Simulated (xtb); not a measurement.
xtb was given this input:
```
$ xtb mol.xyz --gfn 2 --uhf 1 --gbsa water --json

# file mol.xyz
2

Si    -0.00000000    -0.00000000    -0.10104690
H      0.00000000     0.00000000     1.41465662
```

Task: What does this run give for the partial charges in atom order, total energy, dipole moment?

Result: 
```yaml
partial_charges_in_atom_order: Si1 0.21, H2 -0.21
total_energy: -2.1091 Eh
dipole_moment: 0.08 D
```
